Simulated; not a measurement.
`C#C[Se]C` + PH₃ → `C[Se]P` + acetylene at 298.15 K and 1 bar (ligand exchange at the Se–C bond).

Isolated molecules relaxed with PBE0-D4/def2-TZVP; ΔE leaves out vibrations. CCSD(T)/CBS adds triple-zeta CCSD(T) − MP2 to the extrapolated MP2 energy (def2 sets, frozen cores). This one scheme is used for every species. For Se outer-core shells are correlated without core-valence functions, which leaves a few kJ/mol of doubt a bond. Scalar relativity is left out up to krypton. One conformer a species, not always the lowest.

| species | CCSD(T)/CBS energy (Eh) | H − E (kJ/mol) | S (J/(mol·K)) |
| --- | --- | --- | --- |
| `C#C[Se]C` | -2517.18965 | 164.5 | 316.9 |
| PH₃ | -342.72256 | 73.1 | 210.2 |
| `C[Se]P` | -2782.70431 | 163.1 | 324.1 |
| `C#C` | -77.22717 | 80.8 | 200.2 |

H − E and S are ideal-gas, rigid-rotor, harmonic terms from PBE0-D4/def2-TZVP, for one conformer and one mirror image of each species. 1 Eh = 2625.50 kJ/mol, R = 8.31446 J/(mol·K).

By hand: ΔE, ΔH, ΔS and ΔG.

ΔE = (-2782.70431) + (-77.22717) − (-2517.18965) − (-342.72256) = -0.01927 Eh = -50.6 kJ/mol. Δ(H − E) = 163.1 + 80.8 − 164.5 − 73.1 = 6.3, so ΔH = -44.3 kJ/mol. ΔS = 324.1 + 200.2 − 316.9 − 210.2 = -2.8 J/(mol·K). ΔG = -44.3 − 298.15 × (-2.8)/1000 = -43.5 kJ/mol.

By hand: the equilibrium constant, and the temperature at which ΔG would vanish if ΔH and ΔS stayed fixed.

log₁₀ K = −ΔG/(RT ln 10) = 7.6. ΔG = 0 at ΔH/ΔS = 15821 K, far beyond where these terms or the molecules hold.

The number of gas molecules stays the same, so ΔS is small and ΔH decides. A doubt of 5 kJ/mol in ΔE shifts log₁₀ K by 0.9 here. Other conformers and mirror images would add mixing entropy, several J/(mol·K) or more a flexible species. These are equilibria of isolated gas molecules and say nothing of rates. Largest T1 diagnostic: 0.013 (customary marks: 0.02 for closed shells, 0.045 for open ones).

Wall times of runs on species here (4 to 8 atoms): PBE0-D4/def2-TZVP relaxation (4 runs), 2.4 to 29 s each; PBE0-D4/def2-TZVP vibrational analysis (4 runs), 6 s to 2.3 min each. They ran on 2 threads of Arm Neoverse V1 (where recorded). Some hosts were shared, so the times are rough. The program was a development build.
